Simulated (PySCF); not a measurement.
InMe2(tfac): computed shieldings and shifts

InMe2(tfac), C7H10F3InO2, point group C1.

Bonds: In1-C2, In1-C6, In1-O10, In1-O19, O10-C11, C11-C12, C11-C13, C13-C14, C14-C15, C14-O19, C15-F16, C15-F17, C15-F18. C2 carries H3, H4, H5; C6 carries H7, H8, H9; C12 carries H20, H21, H22; C13 carries H23.

GIAO calculations in PySCF 2.14.0 with density-fitted response routines on the PBE0-D3(BJ)/def2-SVP structure: isolated species, scalar relativity only through the core potential, equivalent atoms averaged; basis pcSseg-1 (def2-TZVP on In).

(1) Give the isotropic shieldings (ppm) with KT2, PBE0.

(2) And the chemical shifts, against references computed in the same way?

(3) Which part of the shielding of F16/F17/F18 depends on the functional?

## Answers

(1) 
```
             atoms                         environment    KT2   PBE0
       F16/F17/F18                fluorine bonded to C  255.0  269.6
               O10              oxygen bonded to C, In  -27.7  -40.6
               O19              oxygen bonded to C, In   30.1   25.0
               C11             carbon bonded to 2 C, O   -4.0  -19.3
               C14             carbon bonded to 2 C, O   15.9    3.9
               C15             carbon bonded to C, 3 F   60.4   61.6
               C13             carbon bonded to 2 C, H   91.0   86.7
               C12             carbon bonded to C, 3 H  153.6  153.6
             C2/C6            carbon bonded to In, 3 H  188.9  193.1
               H23  hydrogen on a carbon bonded to 2 C  25.60  25.43
       H20/H21/H22    hydrogen on a carbon bonded to C  29.16  29.16
 H3/H4/H5/H7/H8/H9   hydrogen on a carbon bonded to In  31.06  31.24
HOMO–LUMO gap (eV)                                   –   3.26   5.14
```

(2) 
| atoms | nucleus, reference | KT2 | PBE0 |
| --- | --- | --- | --- |
| F16/F17/F18 | $^{19}$F, CFCl3 | -116.5 | -92.4 |
| O10 | $^{17}$O, H2O | 358.4 | 375.2 |
| O19 | $^{17}$O, H2O | 300.5 | 309.5 |
| C11 | $^{13}$C, TMS | 187.2 | 203.7 |
| C14 | $^{13}$C, TMS | 167.3 | 180.5 |
| C15 | $^{13}$C, TMS | 122.8 | 122.9 |
| C13 | $^{13}$C, TMS | 92.2 | 97.8 |
| C12 | $^{13}$C, TMS | 29.6 | 30.8 |
| C2/C6 | $^{13}$C, TMS | -5.7 | -8.7 |
| H23 | $^{1}$H, TMS | 5.58 | 5.83 |
| H20/H21/H22 | $^{1}$H, TMS | 2.02 | 2.10 |
| H3/H4/H5/H7/H8/H9 | $^{1}$H, TMS | 0.12 | 0.02 |

(3) Diamagnetic: KT2 474, PBE0 472 ppm; paramagnetic: KT2 -219, PBE0 -202 ppm. The diamagnetic part, set mainly by inner electrons, hardly moves; the paramagnetic part goes with low-lying magnetically allowed excitations and carries the spread.

In is described by an effective core potential, so it has no shielding of its own here; spin–orbit effects on the atoms bonded to it, which can be large, are absent, and the values of these neighbours are rough. Unscaled 19F shifts against computed CFCl3 carry errors that often reach 10 to 50 ppm. Unscaled 17O shifts of doubly bonded oxygen tend to come out too high, by tens of ppm or more. Experimental scales use liquid or dissolved standards, which lie at an offset from isolated H2O (liquid H2O: subtract about 36 ppm).

Wall-clock times with 23 atoms in the input: PBE0/pcSseg-1 In:def2-TZVP NMR shielding, 45 s; KT2/pcSseg-1 In:def2-TZVP NMR shielding, 46 s. They ran on 2 threads of AMD EPYC 9R45. This isn't a like-for-like benchmark. The hosts were shared, so the times are rough.
